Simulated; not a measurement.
Values are calculated unless marked as measured or tabulated.
Sb3+, 48 electrons, occupied as [Kr] 4d10 5s2.

Level of theory: scalar-relativistic Kohn-Sham, BLYP, spin-unpolarised, spherical densities, finite nucleus; Fermi nuclear charge, rms radius 4.6802 fm (a radial shooting solver on a logarithmic mesh with Libxc functionals).

Energy parts (hartree):
part                        energy
total                  -6480.12547
kinetic                 6777.50620
electron-nucleus      -15619.59943
Hartree                 2531.90850
exchange-correlation    -169.94075

Orbitals (lengths in bohr, moments of r in powers of bohr):
orbital  occ.  eigenvalue (hartree)     <r^2>      <r>   <1/r>
1s          2             -1114.911  0.001094  0.02842   54.32
2s          2             -170.5821   0.01773   0.1226   12.41
2p          6             -153.2718   0.01401   0.1071   11.92
3s          2             -34.30487    0.1250   0.3306   4.422
3p          6             -28.66209    0.1254   0.3288   4.208
3d         10             -20.04532    0.1106   0.3055   3.977
4s          2              -6.54250    0.7062   0.7902   1.760
4p          6              -4.81310    0.8272   0.8513   1.603
4d         10              -2.29883     1.226    1.021   1.302
5s          2              -1.43288     4.598    2.025  0.6402
5p          0              -1.06527     6.300    2.367  0.5412
5d          0              -0.61255     12.38    3.316  0.3830

The highest occupied level is 5s at -38.991 eV. For comparison, the ionisation energy in NIST's Atomic Spectra Database is 43.80 eV (measured). In exact Kohn-Sham theory the highest level is minus the ionisation energy, but local and semilocal functionals leave it too shallow, through self-interaction and a potential that decays too fast; potentials with the right tail come closer. Summed over all electrons, <r^2> = 30.06 bohr^2, which gives a Langevin (diamagnetic) susceptibility term of -23.8 x 10^-6 cm^3/mol. The electron density at the nucleus is 2.152e+05 e/bohr^3 (large components only).

The run behind this took 0.12 s (wall time) on one thread (processor not recorded).
